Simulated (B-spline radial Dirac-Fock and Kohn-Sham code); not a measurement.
**5p1/2 photoionisation of Ac⁺ near threshold**

System: the Ac⁺ ion, configuration 1s2 2s2 2p6 3s2 3p6 3d10 4s2 4p6 4d10 4f14 5s2 5p6 5d10 6s2 6p6 7s2. The computed 5p1/2 threshold is 233.5 eV; without correlation, outer thresholds are uncertain by 1 to 2 eV.

Input of the calculation (task.json; shells as n, l, electrons):

```json
{"items": [{
  "Z": 89,
  "q": 1,
  "cfg": [[1, 0, 2], [2, 0, 2], [2, 1, 6], [3, 0, 2], [3, 1, 6], [3, 2, 10], [4, 0, 2], [4, 1, 6], [4, 2, 10], [4, 3, 14], [5, 0, 2], [5, 1, 6], [5, 2, 10], [6, 0, 2], [6, 1, 6], [7, 0, 2]],
  "A": 227,
  "rrms": 5.6697,
  "do": ["binding", "quiet", "photo", "scan"],
  "hv": [42.6, 52.1, 60.9, 100, 300, 324.0, 400, 1253.6, 4000, 47500.0, 54600.0, 59318.2, 80000, 114000.0, 118000.0, 200000]
}]}
```

Launch: `python xray_run.py task.json out`

The computed values come from a radial finite-basis atomic code: a relativistic central-field model (Hartree-Slater potential of the initial state, Latter tail, multipole expansion of the photon field, Dirac-Fock thresholds). Interchannel coupling and autoionising resonances are not included, so magnitudes near threshold are approximate.

Question: How do σ and β run from threshold to 400 eV kinetic energy?

Answer: The cross section shows no minimum in this range. It is largest at the lowest energy, 0.160 Mb. β ranges from -0.06 (at 204.6 eV) to 1.70.

```csv
kinetic energy (eV),σ (Mb),β
1.5,0.160,1.64
1.9,0.160,1.66
2.3,0.160,1.67
2.9,0.159,1.69
3.7,0.158,1.69
4.6,0.157,1.70
5.7,0.155,1.69
7.2,0.153,1.68
9.0,0.150,1.65
11.2,0.147,1.61
14.0,0.142,1.55
17.5,0.136,1.48
21.9,0.127,1.38
27.4,0.119,1.27
34.2,0.109,1.15
42.8,0.0981,1.00
53.5,0.0864,0.83
66.9,0.0748,0.64
83.7,0.0641,0.43
104.7,0.0542,0.24
130.9,0.0454,0.07
163.6,0.0382,-0.04
204.6,0.0323,-0.06
255.8,0.0277,0.03
319.9,0.0241,0.21
400.0,0.0211,0.44
```
